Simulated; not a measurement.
A set of 12 reactions (group exchange), with CCSD(T)/CBS values in kJ/mol:

```
                                                                     reaction     ΔE
                                            `BCCO` + `CCC` → `CC(C)CCO` + BH₃   39.8
                       `F[SiH](F)[SeH]` + `COCF` → `COC(F)[SeH]` + `F[SiH2]F`  115.2
                                      `NB[SiH2]Cl` + CH₄ → `CB[SiH2]Cl` + NH₃  147.9
`O=C(CC(=O)C(F)(F)F)c1ccccc1` + `CCC` → `CC(C)C(=O)CC(=O)c1ccccc1` + `FC(F)F`  -37.8
                                             `CCOBO` + CH₃OH → `OBCO` + `CCO`  135.3
                       `O[Si](Cl)(Br)Br` + SiH₄ → `O[Si]([SiH3])(Cl)Br` + HBr   86.2
                                  `BB1CN1` + `CC(F)Br` → `BCC(F)Br` + `B1CN1`   -1.3
                        `O[SiH2]S` + `C[O][GeH3]` → `O[SiH](S)[GeH3]` + CH₃OH   13.6
       `[CH3][Ga]([Cl])[Cl]` + `c1ccccc1` → `[CH3][Ga]([Cl])[c]1ccccc1` + HCl  114.0
    `F[B]([AlH2])[SiH3]` + `CO/C(F)=C/F` → `CO[B]([AlH2])[SiH3]` + `FC=C(F)F`   21.1
                              `F[SiH](F)[SeH]` + CH₄ → `C[SiH](F)[SeH]` + H–F  139.7
                     `[CH3][SnH2][Cl]` + `C=CF` → `C=[C](F)[SnH2][CH3]` + HCl  117.4
```

Program: an electronic-structure code. Geometries: PBE0-D4/def2-TZVP. ΔE: electronic, gas phase. CBS: MP2 limit from def2 TZ/QZ plus the TZ coupled-cluster correction, frozen cores. This one scheme is used for every species. Functionals use def2-TZVPP. B3LYP here is the variant with VWN-RPA as its local correlation; programs differ in this. def2 core potentials past Kr. For Br, Ga, Ge, Se, Sn outer-core shells are correlated without core-valence functions, which leaves a few kJ/mol of doubt a bond. Scalar relativity is left out up to krypton. One conformer a species, not always the lowest.

Question: Give the mean, mean absolute and largest difference (level minus CCSD(T)/CBS, kJ/mol) for: r2SCAN-D4, PBE0-D4, B3LYP-D4, ωB97X-V, PBE, r2SCAN, B3LYP, CCSD(T)/def2-TZVPP, HF/def2-QZVPP, MP2/def2-QZVPP, SCS-MP2/def2-QZVPP, HF/CBS(def2), MP2/CBS(def2), CCSD/CBS(def2). (Estimate.)

Answer: Computed: 
| level | mean | mean absolute | largest |
| --- | --- | --- | --- |
| r2SCAN-D4 | 3.6 | 5.2 | 12.0 |
| PBE0-D4 | -0.4 | 5.7 | -11.3 |
| B3LYP-D4 | 2.5 | 4.3 | 6.9 |
| ωB97X-V | 2.2 | 3.3 | 10.4 |
| PBE | 1.0 | 8.3 | 19.5 |
| r2SCAN | 4.6 | 5.9 | 15.0 |
| B3LYP | 7.0 | 8.4 | 18.7 |
| CCSD(T)/def2-TZVPP | -0.5 | 2.7 | -6.1 |
| HF/def2-QZVPP | 14.3 | 15.0 | 35.6 |
| MP2/def2-QZVPP | 0.6 | 3.3 | 10.1 |
| SCS-MP2/def2-QZVPP | 2.7 | 4.2 | 13.4 |
| HF/CBS(def2) | 14.3 | 15.0 | 35.6 |
| MP2/CBS(def2) | 0.7 | 3.3 | 11.4 |
| CCSD/CBS(def2) | 1.7 | 2.1 | 4.6 |

The largest T1 diagnostic in the set is 0.015, for `CO[B]([AlH2])[SiH3]` (customary mark 0.02).

CCSD(T)/CBS is a level of theory with its own doubt, and the functionals carry their triple-zeta basis error, so these figures describe this set and don't rank the functionals.

Wall-clock times of runs on species here (2 to 28 atoms): PBE0-D4/def2-TZVPP single point (43 runs), 0.15 to 13 s each on 2 to 11 threads, plus one NVIDIA H100 GPU for 4 of the runs; r2SCAN-D4/def2-TZVPP single point (43 runs), 0.5 to 14 s each on 2 to 11 threads, plus one NVIDIA H100 GPU for 4 of the runs; wB97X-V/def2-TZVPP single point (43 runs), 0.4 to 22 s each on 2 to 11 threads, plus one NVIDIA H100 GPU for 4 of the runs; PBE0-D4/def2-TZVP relaxation (43 runs), 0.65 s to 1.9 min each on 2 to 11 threads, plus one NVIDIA H100 GPU for 4 of the runs; MP2/def2-QZVPP single point (32 runs), 5.5 to 58 s each on 2 to 11 threads, plus one NVIDIA H100 GPU for 4 of the runs; PBE0-D4/def2-TZVP vibrational analysis (31 runs), 1.2 s to 4.7 min each on 2 to 4 threads. They ran on various AMD EPYC, Arm Neoverse and Intel Xeon processors (where recorded). Some hosts and some GPUs were shared, and the program was a development build.
